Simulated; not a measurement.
Coupled-cluster diagnostics for Cu(CO)(vinyl) (C₃H₃CuO).

Geometry of the singlet (r2SCAN-D4/def2-SVP):

```xyz
8

Cu    0.068    0.876   -0.690
C     0.046    2.613   -1.184
O     0.037    3.710   -1.490
C     0.095   -0.942   -0.159
C    -0.118   -1.376    1.101
H     0.295   -1.746   -0.889
H    -0.329   -0.693    1.935
H    -0.094   -2.442    1.377
```

Correlated methods freeze 13 core orbitals.

(1) Estimate the CCSD(T) correlation energy, the shares of MP2 and (T), T1 and the reference's ⟨S²⟩ for: charge 0, singlet, own geometry in def2-TZVPP; and the rough time on 4 threads of Arm Neoverse V2 on a shared host.

Results:

(1) 
```csv
state,basis,correlation (eV),MP2 share (%),(T) share (%),T1,⟨S²⟩ (pure),wall time,remarks
"charge 0, singlet, own geometry",def2-TZVPP,-33.898,100.9,5.1,0.026,0.00 (0.00),5.9 min,test for broken spin undecided
```
Customary marks for T1 are 0.02 (closed shells), 0.045 (open shells) and about 0.05 (3d metals). T1 exceeds 0.02 in 1 of 1 rows and 0.045 in 0; the higher it lies, the less the single-reference result can be trusted.
